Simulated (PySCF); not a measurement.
C3H12AlN, quintet, geometry from GFN2-xTB of the parent state (such geometries of metal compounds can be far from the true shape) (a higher spin typed on purpose: for a closed-shell molecule this is an excited state) (in this run its highest filled SCF level lies above zero, so its values depend strongly on the basis, on diffuse functions most of all); MP2/STO-3G run with PySCF.

PySCF was given this input:
```python
from pyscf import gto, scf, mp

mol = gto.Mole()
mol.atom = '''
    Al    0.813566    1.361639    0.786624
    H     2.217642    0.673080    0.374857
    H    -0.517168    1.226941    1.998833
    H     0.902724    0.521522    2.271996
    C     0.307018   -0.292106   -1.583129
    N    -0.222163   -0.292534   -0.230092
    C    -1.660441   -0.094873   -0.263998
    C     0.105930   -1.542597    0.429913
    H    -0.115123   -1.102721   -2.187605
    H     1.389559   -0.398474   -1.538947
    H     0.079775    0.664132   -2.055752
    H    -2.048645   -0.098386    0.753173
    H    -2.166000   -0.874479   -0.845660
    H    -1.875756    0.877798   -0.707868
    H    -0.276552   -2.409259   -0.121690
    H     1.189133   -1.616061    0.513502
    H    -0.315854   -1.540198    1.432973
'''
mol.basis = 'sto-3g'
mol.charge = 0
mol.spin = 4
mol.verbose = 4
mol.build()

mf = scf.UHF(mol)
mf.kernel()

pt = mp.MP2(mf)
pt.kernel()
print('E(MP2) = %.10f' % pt.e_tot)
```

Predict the main parts of the log of this PySCF run.


```
PySCF version 2.14.0

[INPUT] verbose = 4
[INPUT] num. atoms = 17
[INPUT] num. electrons = 50
[INPUT] charge = 0
[INPUT] spin (= nelec alpha-beta = 2S) = 4
[INPUT] symmetry False subgroup None
[INPUT] Mole.unit = angstrom
[INPUT] Symbol           X                Y                Z      unit          X                Y                Z       unit  Magmom
[...]
nuclear repulsion = 250.48904844665
number of shells = 29
number of NR pGTOs = 123
number of NR cGTOs = 41
basis = sto-3g
ecp = {}

******** <class 'pyscf.scf.uhf.UHF'> ********
method = UHF
initial guess = minao
damping factor = 0
level_shift factor = 0
DIIS = <class 'pyscf.scf.diis.CDIIS'>
diis_start_cycle = 1
diis_space = 8
diis_damp = 0
SCF conv_tol = 1e-09
SCF conv_tol_grad = None
SCF max_cycles = 50
direct_scf = True
direct_scf_tol = 1e-13
number electrons alpha = 27  beta = 23
Set gradient conv threshold to 3.16228e-05
init E= -412.173867809198

cycle= 1 E= -411.13313535435  delta_E= 1.04  |g|= 0.306  |ddm|= 3.67

cycle= 2 E= -411.251999035217  delta_E= -0.119  |g|= 0.12  |ddm|= 0.774

cycle= 3 E= -411.276907731017  delta_E= -0.0249  |g|= 0.064  |ddm|= 0.358

cycle= 4 E= -411.303107353852  delta_E= -0.0262  |g|= 0.0792  |ddm|= 0.364

cycle= 5 E= -411.304340716997  delta_E= -0.00123  |g|= 0.0796  |ddm|= 0.0153

cycle= 6 E= -411.27116503326  delta_E= 0.0332  |g|= 0.0583  |ddm|= 0.49

cycle= 7 E= -411.256870535383  delta_E= 0.0143  |g|= 0.0541  |ddm|= 0.404

cycle= 8 E= -411.25615196708  delta_E= 0.000719  |g|= 0.0483  |ddm|= 0.078

cycle= 9 E= -411.258928609463  delta_E= -0.00278  |g|= 0.0303  |ddm|= 0.286

cycle= 10 E= -411.265017833572  delta_E= -0.00609  |g|= 0.0263  |ddm|= 0.274

cycle= 11 E= -411.266676490825  delta_E= -0.00166  |g|= 0.029  |ddm|= 0.0596

cycle= 12 E= -411.256857703519  delta_E= 0.00982  |g|= 0.0599  |ddm|= 0.328

cycle= 13 E= -411.258186122793  delta_E= -0.00133  |g|= 0.0493  |ddm|= 0.0383

cycle= 14 E= -411.256186743835  delta_E= 0.002  |g|= 0.0568  |ddm|= 0.0865

cycle= 15 E= -411.260949173143  delta_E= -0.00476  |g|= 0.0375  |ddm|= 0.257

cycle= 16 E= -411.264025801068  delta_E= -0.00308  |g|= 0.0217  |ddm|= 0.295

cycle= 17 E= -411.2657846872  delta_E= -0.00176  |g|= 0.0147  |ddm|= 0.137

cycle= 18 E= -411.266984780477  delta_E= -0.0012  |g|= 0.012  |ddm|= 0.127

cycle= 19 E= -411.26843902153  delta_E= -0.00145  |g|= 0.00871  |ddm|= 0.158

cycle= 20 E= -411.26983503529  delta_E= -0.0014  |g|= 0.00924  |ddm|= 0.223

cycle= 21 E= -411.269765631388  delta_E= 6.94e-05  |g|= 0.00585  |ddm|= 0.0354

cycle= 22 E= -411.269743885149  delta_E= 2.17e-05  |g|= 0.00411  |ddm|= 0.0387

cycle= 23 E= -411.269874759975  delta_E= -0.000131  |g|= 0.00228  |ddm|= 0.092

cycle= 24 E= -411.269851154044  delta_E= 2.36e-05  |g|= 0.00206  |ddm|= 0.0311

cycle= 25 E= -411.269864141074  delta_E= -1.3e-05  |g|= 0.00063  |ddm|= 0.0239

cycle= 26 E= -411.269864153954  delta_E= -1.29e-08  |g|= 0.000514  |ddm|= 0.00133

cycle= 27 E= -411.269864332397  delta_E= -1.78e-07  |g|= 0.000115  |ddm|= 0.00388

cycle= 28 E= -411.269864345051  delta_E= -1.27e-08  |g|= 2.67e-05  |ddm|= 0.000501

cycle= 29 E= -411.269864346277  delta_E= -1.23e-09  |g|= 1.1e-05  |ddm|= 0.000139

cycle= 30 E= -411.269864347039  delta_E= -7.62e-10  |g|= 3.38e-06  |ddm|= 0.000187

Extra cycle  E= -411.269864347078  delta_E= -3.91e-11  |g|= 2.77e-06  |ddm|= 1.47e-05
converged SCF energy = -411.269864347078  <S^2> = 6.0244599  2S+1 = 5.0097744

******** <class 'pyscf.mp.ump2.UMP2'> ********
nocc = (np.int64(27), np.int64(23)), nmo = (41, 41)
E(UMP2) = -411.516804209171  E_corr = -0.246939862093141
E(SCS-UMP2) = -411.539275542715  E_corr = -0.269411195636779
E_corr(same-spin) = -0.0310576602403741
E_corr(oppo-spin) = -0.215882201852767
E(MP2) = -411.5168042092
```
